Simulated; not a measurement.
Compare A (`CO[SiH](F)S`) with its isomer B (`C[Si](O)(F)S`).

Program: an electronic-structure code. Geometries: PBE0-D4/def2-TZVP. ΔE: electronic, gas phase. CBS: MP2 limit from def2 TZ/QZ plus the TZ coupled-cluster correction, frozen cores. DFT in def2-TZVPP. B3LYP here is the variant with VWN-RPA as its local correlation; programs differ in this. One conformer a species, not always the lowest.

(1) Which isomer does CCSD(T)/CBS put lower? Give the gap. (An estimate is asked.)

(2) Give E(B) − E(A) in kJ/mol with MP2/def2-TZVPP, HF/def2-TZVPP, ωB97M-V, B3LYP, CCSD(T)/def2-TZVPP, PBE-D4, BLYP-D4. (An estimate is asked.)

(3) Does the order hold for the free energy at 298.15 K (harmonic terms from PBE0-D4)? (An estimate is asked.)

Largest T1 diagnostic: 0.012.

Results:

(1) Computed: B, by 110.7 kJ/mol.

(2) The calculation gave: MP2/def2-TZVPP -113.9, HF/def2-TZVPP -93.5, ωB97M-V -110.5, B3LYP -100.9, CCSD(T)/def2-TZVPP -107.4, PBE-D4 -109.0, BLYP-D4 -101.7. None reverses the order clearly.

(3) The calculation gave: Yes: G(B) − G(A) = -109.3 kJ/mol, for one conformer each.

Leaving LDA and LC-ωPBE aside and taking each functional with its dispersion term where it has one, the values, not all of them listed here, spread over 11.8 kJ/mol, from r2SCAN0-D4 to BLYP-D4. LDA lies −4.5 kJ/mol from PBE without D4. In def2-TZVPP, CCSD(T) changes the Hartree–Fock value by −14.0 kJ/mol (the triples alone add −1.1 kJ/mol) and MP2 changes it by −20.4 kJ/mol.

Wall-clock times of runs on species here (10 atoms): BLYP-D4/def2-TZVPP single point (2 runs), 2 to 2.4 s each; PBE0-D4/def2-TZVPP single point (2 runs), 3.1 to 3.2 s each; wB97M-V/def2-TZVPP single point (2 runs), 11 to 12 s each; PBE0-D4/def2-TZVP vibrational analysis (2 runs), 2.2 to 2.4 min each. They ran on 4 threads of Arm Neoverse V1 or Intel Xeon at 2.8 GHz. The hosts were shared, so the times are rough. The program was a development build.
